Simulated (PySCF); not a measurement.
**W(NHMe2)(CO)5: computed shieldings and shifts**

W(NHMe2)(CO)5, C7H7NO5W.

Cartesian coordinates in Å; atom numbers follow the order of the lines, from 1:
```xyz
21

W     0.139    0.156   -1.119
N     0.138    0.136    1.236
C     0.595   -1.123    1.829
C    -1.116    0.589    1.843
H     0.846    0.841    1.440
H     1.572   -1.397    1.411
H    -0.119   -1.920    1.581
H     0.676   -1.053    2.928
H    -1.033    0.669    2.942
H    -1.397    1.567    1.430
H    -1.914   -0.126    1.604
C     0.180    0.231   -3.111
O     0.202    0.280   -4.262
C     2.197    0.173   -1.118
O     3.344    0.173   -1.163
C    -1.916    0.107   -1.231
O    -3.057    0.074   -1.344
C     0.090    2.213   -1.089
O     0.054    3.360   -1.118
C     0.162   -1.897   -1.251
O     0.170   -3.038   -1.369
```

GIAO calculations in PySCF 2.14 on the PBE0-D3(BJ)/def2-SVP structure: isolated species, scalar relativity only through the core potential, equivalent atoms averaged; basis pcSseg-1 (def2-TZVP on W).

**Question.** Give the isotropic shieldings (ppm) with KT2, PBE0.

**Answer.** 
```
              atoms                              environment    KT2   PBE0
                O13                       oxygen bonded to C  -71.7  -84.7
    O15/O17/O19/O21                       oxygen bonded to C  -53.4  -71.8
                 N2             nitrogen bonded to 2 C, W, H  231.5  244.0
                C12                    carbon bonded to O, W  -15.6  -37.2
    C14/C16/C18/C20                    carbon bonded to O, W   -6.0  -27.6
              C3/C4                  carbon bonded to N, 3 H  131.4  134.8
H6/H7/H8/H9/H10/H11         hydrogen on a carbon bonded to N  28.54  28.73
                 H5  hydrogen on a nitrogen bonded to 2 C, W  28.89  29.36
 HOMO–LUMO gap (eV)                                        –   2.68   4.24
```

**Question.** And the chemical shifts, against references computed in the same way?

**Answer.** 
```tsv
atoms	nucleus, reference	KT2	PBE0
O13	$^{17}$O, H2O	402.3	419.2
O15/O17/O19/O21	$^{17}$O, H2O	384.1	406.4
N2	$^{15}$N, NH3	32.8	21.7
C12	$^{13}$C, TMS	198.8	221.6
C14/C16/C18/C20	$^{13}$C, TMS	189.2	212.0
C3/C4	$^{13}$C, TMS	51.8	49.6
H6/H7/H8/H9/H10/H11	$^{1}$H, TMS	2.64	2.54
H5	$^{1}$H, TMS	2.29	1.91
```

**Question.** Which part of the shielding of O13 depends on the functional?

**Answer.** Diamagnetic: KT2 401, PBE0 400 ppm; paramagnetic: KT2 -473, PBE0 -484 ppm. The diamagnetic part, set mainly by inner electrons, hardly moves; the paramagnetic part goes with low-lying magnetically allowed excitations and carries the spread.

W is described by an effective core potential, so it has no shielding of its own here; spin–orbit effects on the atoms bonded to it, which can be large, are absent, and the values of these neighbours are rough. Unscaled 17O shifts of doubly bonded oxygen tend to come out too high, by tens of ppm or more. Experimental scales use liquid or dissolved standards, which lie at an offset from isolated NH3 (liquid NH3: subtract about 20 ppm) and H2O (liquid H2O: subtract about 36 ppm).

Wall times with 21 atoms in the input: PBE0/pcSseg-1 W:def2-TZVP NMR shielding, 67 s; KT2/pcSseg-1 W:def2-TZVP NMR shielding, 67 s. They ran on 2 threads of AMD EPYC 7R43. The times give a sense of scale, and aren't a controlled comparison. The hosts were shared with other jobs.
